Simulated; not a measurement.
Results of a calculation; reference values are marked as such.
All-electron atom: the lawrencium ion Lr28+ in [Xe] 4f14 5d7.

Code: a radial shooting solver on a logarithmic mesh with Libxc functionals. Model: non-relativistic Kohn-Sham, LDA (Slater exchange, Perdew-Wang correlation), spin-unpolarised, spherical densities, point nucleus; relativity is left out, which matters for an element this heavy.

Energy parts (hartree):
total: -33238.3278
kinetic: 33231.4739
electron-nucleus: -76702.9177
Hartree: 10713.1592
exchange-correlation: -480.0432

Orbitals (lengths in bohr, moments of r in powers of bohr; <r^-3> diverges for s and p1/2):
| orbital | occ. | eigenvalue (hartree) | <r^4> | <r^-3> |
|---|---|---|---|---|
| 1s | 2 | -4693.612 | 2.081e-07 | - |
| 2s | 2 | -856.3899 | 0.00003195 | - |
| 2p | 6 | -832.7283 | 0.00001966 | 40020 |
| 3s | 2 | -244.6736 | 0.0009876 | - |
| 3p | 6 | -232.7975 | 0.0008459 | 9303 |
| 3d | 10 | -210.5501 | 0.0005262 | 1714 |
| 4s | 2 | -85.15463 | 0.01720 | - |
| 4p | 6 | -79.44076 | 0.01718 | 2573 |
| 4d | 10 | -68.72478 | 0.01659 | 444.3 |
| 4f | 14 | -53.76597 | 0.01395 | 122.8 |
| 5s | 2 | -38.20087 | 0.2101 | - |
| 5p | 6 | -35.67553 | 0.2292 | 800.4 |
| 5d | 7 | -31.07311 | 0.2735 | 129.9 |
| 6s | 0 | -21.62667 | 1.627 | - |
| 6p | 0 | -20.42347 | 1.822 | 332.8 |

The highest occupied level is 5d at -845.54 eV. The electron density at the nucleus is 7.908e+05 e/bohr^3. Summed over all electrons, <r^2> = 9.963 bohr^2, which gives a Langevin (diamagnetic) susceptibility term of -7.89 x 10^-6 cm^3/mol. Virial ratio -V/T = 2.00021. The density falls to 0.001 e/bohr^3 at r = 1.50 bohr. For comparison, the ionisation energy in NIST's Atomic Spectra Database is 852 eV (theoretical). In exact Kohn-Sham theory the highest level is minus the ionisation energy, but local and semilocal functionals leave it too shallow, through self-interaction and a potential that decays too fast; potentials with the right tail come closer.

Beside tabulated values, note that spin-unpolarised runs miss the spin-polarisation part of the exchange energy of open shells.

The calculation behind this needed 0.11 s on one thread (processor not recorded).
